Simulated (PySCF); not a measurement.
Cluster models of a semiconductor or oxide, Si5H12, surface changed. Gas-phase values, no solvent. One relaxed conformer stands for each flexible species; it need not be the lowest. Strings in code marks are SMILES.

Computed with PBE0-D3(BJ)/def2-TZVP // PBE0-D3(BJ)/def2-SVP (PySCF 2.14.0). All candidates: neutral, multiplicity 1. Delta-SCF ions had no search for a lower state. Excitations are Tamm–Dancoff values on a coarser integration grid. The basis has no diffuse functions, so Rydberg states are missing or too high.

HOMO: -7.91 eV
vertical ionisation energy (Delta-SCF): 9.45 eV
S1 excitation (TDA): 5.76 eV

Question: Identify which member has these values.
(A) `[SiH3][Si]([SiH3])([SiH3])[SiH2]Br` (Si–Si–Si–Br torsion 59°)
(B) `N#C[SiH2][Si]([SiH3])([SiH3])[SiH3]`
(C) `[SiH3][Si]([SiH3])([SiH3])[SiH2]Cl` (Si–Si–Si–Cl torsion 59°)
(D) `[SiH3][Si]([SiH3])([SiH3])[SiH2]S` (Si–Si–Si–S torsion -59°, Si–Si–S–H torsion -180°)

Answer: C, `[SiH3][Si]([SiH3])([SiH3])[SiH2]Cl` (Si–Si–Si–Cl torsion 59°). The others give `N#C[SiH2][Si]([SiH3])([SiH3])[SiH3]`: -8.29 eV, 9.82 eV, 6.06 eV; `[SiH3][Si]([SiH3])([SiH3])[SiH2]S` (Si–Si–Si–S torsion -59°, Si–Si–S–H torsion -180°): -7.51 eV, 9.27 eV, 5.54 eV; `[SiH3][Si]([SiH3])([SiH3])[SiH2]Br` (Si–Si–Si–Br torsion 59°): -7.78 eV, 9.32 eV, 5.54 eV
